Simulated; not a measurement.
Fr25+, configuration [Kr] 4d9 4f14 5s2 5p1 (not the ground configuration). Calculated with a radial shooting solver on a logarithmic mesh with Libxc functionals: Dirac Kohn-Sham, BLYP, spin-unpolarised, spherical densities, point nucleus; open shells are shared between the two j in proportion to 2j + 1.

Radial electron density D(r) = 4 pi r^2 rho(r):

r (bohr),D(r) (e/bohr)
0.001463,28.74
0.001676,34.15
0.001921,40.37
0.002183,46.98
0.002501,54.81
0.002842,62.91
0.003256,72.20
0.003731,81.99
0.00424,91.44
0.004858,101.3
0.005566,110.7
0.006326,118.4
0.007247,125.0
0.008237,129.2
0.009437,131.1
0.01081,130.4
0.01229,127.6
0.01408,123.1
0.016,118.8
0.01833,115.6
0.021,115.7
0.02387,119.9
0.02735,128.9
0.03133,141.3
0.03561,153.3
0.0408,162.7
0.04637,165.2
0.05312,160.0
0.06086,148.6
0.06917,137.1
0.07925,130.6
0.0908,134.0
0.1032,144.3
0.1182,155.2
0.1344,156.6
0.154,144.0
0.1764,121.6
0.2005,102.2
0.2297,93.45
0.261,97.09
0.2991,104.5
0.3426,103.9
0.3894,91.42
0.4461,69.47
0.5111,46.75
0.5809,29.91
0.6656,17.86
0.7564,10.55
0.8667,5.458
0.9929,2.361
1.128,0.8581
1.293,0.2202
1.481,0.04045
1.684,0.005711
1.929,0.0004514

D(r) has 4 maxima, at r = 0.00974, 0.0456, 0.128, 0.319 bohr, and minima at 0.0195, 0.0812, 0.233 bohr, inside which lie 2.05, 10.97, 30.53 electrons.

Time and hardware: the calculation behind this needed 0.23 s of wall time on one thread (processor not recorded).
